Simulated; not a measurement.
Values are calculated unless marked as measured or tabulated.
The sulfur ion S2+, 14 electrons, occupied as [Ne] 3s2 3p1 4f1 (not the ground configuration).

Level of theory: Dirac Kohn-Sham, AM05, spin-unpolarised, spherical densities, finite nucleus; open shells fill j = l - 1/2 first; Fermi nuclear charge, rms radius 3.2611 fm (a radial shooting solver on a logarithmic mesh with Libxc functionals).

Energy parts (hartree):
| part | energy |
|---|---|
| total | -395.75310 |
| kinetic | 397.33785 |
| electron-nucleus | -928.18362 |
| Hartree | 158.41805 |
| exchange-correlation | -23.32537 |

Orbitals (lengths in bohr, moments of r in powers of bohr; <r^-3> diverges for s and p1/2; r(max) is where P^2 peaks):
orbital  occ.  eigenvalue (hartree)   r(max)   <1/r>      <r>   <r^-3>  small-component weight
1s1/2       2             -89.50643  0.06343   15.63  0.09708        -                3.22e-03
2s1/2       2              -9.08629   0.3888   3.069   0.4788        -                4.93e-04
2p1/2       2              -7.11418   0.3240   2.979   0.4397        -                4.73e-04
2p3/2       4              -7.06760   0.3258   2.959   0.4419    80.96                4.69e-04
3s1/2       2              -1.72144    1.342  0.9067    1.524        -                9.24e-05
3p1/2       1              -1.28843    1.441  0.8133    1.665        -                7.82e-05
3p3/2       0              -1.28355    1.445  0.8102    1.669    8.532                7.79e-05
3d3/2       0              -0.69277    1.641  0.6032    2.042   0.5042                4.44e-05
3d5/2       0              -0.69251    1.642  0.6028    2.043   0.5026                4.44e-05
4s1/2       0              -0.54640    3.459  0.3569    3.791        -                2.44e-05
4p1/2       0              -0.44048    4.087  0.3079    4.344        -                1.93e-05
4p3/2       0              -0.43959    4.097  0.3070    4.353    1.560                1.92e-05
4f5/2       1              -0.22900    5.258  0.1974    5.758  0.01278                8.34e-06
4f7/2       0              -0.22900    5.258  0.1973    5.758  0.01278                8.34e-06

The highest occupied level is 4f5/2 at -6.231 eV. The configuration is held as typed, so some empty levels lie below it. Summed over all electrons, <r^2> = 47.53 bohr^2, which gives a Langevin (diamagnetic) susceptibility term of -37.6 x 10^-6 cm^3/mol. The density falls to 0.001 e/bohr^3 at r = 3.63 bohr. The electron density at the nucleus is 2934 e/bohr^3.

The run behind this needed 0.05 s on one thread (processor not recorded).
